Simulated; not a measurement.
Results of a calculation; reference values are marked as such.
Correlation energies from several functionals, in hartree. Species: Fr [Rn] 7s1; N6+ 1s1; Kr [Kr]; Se+ [Ar] 3d10 4s2 4p3. Level of theory: non-relativistic Kohn-Sham, PBE, spin-polarised, spherical densities, point nucleus (a radial shooting solver on a logarithmic mesh with Libxc functionals). Every spin shell is full or empty, so the densities are truly spherical. Functionals are evaluated on that one density, not self-consistently.

| functional | Fr | N6+ | Kr | Se+ |
|---|---|---|---|---|
| PW92 | -9.0781 | -0.044980 | -3.2686 | -2.9851 |
| Wigner | -4.6666 | 0 | -1.9084 | -1.6819 |
| Chachiyo | -8.9815 | -0.044541 | -3.2210 | -2.9397 |
| PBE | -5.3686 | -0.0061754 | -1.7639 | -1.5860 |
| PBEsol | -6.0040 | -0.0087199 | -2.0139 | -1.8161 |
| LYP | -4.7038 | 0 | -1.7493 | -1.5824 |
| P86 | -6.0369 | 0.0011966 | -2.0059 | -1.8037 |
| AM05 | -8.5643 | -0.039249 | -3.0206 | -2.7579 |
| OP (B88) | -4.6133 | 0 | -1.6891 | -1.5218 |
| revTPSS | -5.4103 | 0 | -1.7946 | -1.6133 |
| SCAN | -5.3982 | 0 | -1.7592 | -1.5934 |
| r2SCAN | -5.4187 | 0 | -1.7733 | -1.6055 |
| B95 | -6.6749 | 0 | -2.1117 | -1.9034 |
| Tao-Mo | -5.2494 | 0 | -1.6852 | -1.5143 |

Time and hardware: 4 timed runs behind this took 0.09 to 0.45 s of wall time each, on one thread (processor not recorded).
